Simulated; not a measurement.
The numbers below are computed, except where a source is named.
Ionisation of Pa84+, [He] 2s2 2p3, to Pa85+, [He] 2s2 2p2, under several functionals. Dirac Kohn-Sham, spin-unpolarised, spherical densities, point nucleus; open shells are shared between the two j in proportion to 2j + 1; a radial shooting solver on a logarithmic mesh with Libxc functionals.

functional                                      E(Pa84+) (hartree)  Exc (hartree)  IE (eV)  -e(HOMO) (eV)  <r> HOMO (bohr)  IE error (eV)
AM05                                                   -14803.9162      -125.6166    27329          25810          0.05468        +1359.2
RPBE                                                   -14815.3202      -137.0873    27340          25818          0.05468        +1369.5
LDA (Slater exchange, Perdew-Wang correlation)         -14801.7841      -123.4734    27330          25810          0.05468        +1360.5
exchange-only PBE                                      -14813.8622      -135.6219    27339          25817          0.05467        +1368.7
XLYP                                                   -14815.9927      -137.7644    27344          25822          0.05467        +1373.8

NIST Atomic Spectra Database: 25970 eV (theoretical). Closest: AM05. The Delta-SCF values span 14.57 eV, the total energies 14.21 hartree. The highest occupied level is 2p3/2. Spin polarisation and multiplet splitting are left out, so open shells lie too high by an amount that depends on their filling. Sharing an open shell by 2j + 1 raises it above the true ground level by a part of the spin-orbit splitting, which enters the differences from NIST.

Beside tabulated values, note that spin-unpolarised runs miss the spin-polarisation part of the exchange energy of open shells.

Time and hardware: 10 timed runs behind this took 0.04 to 0.06 s of wall time each (median 0.05 s), on one thread (processor not recorded).
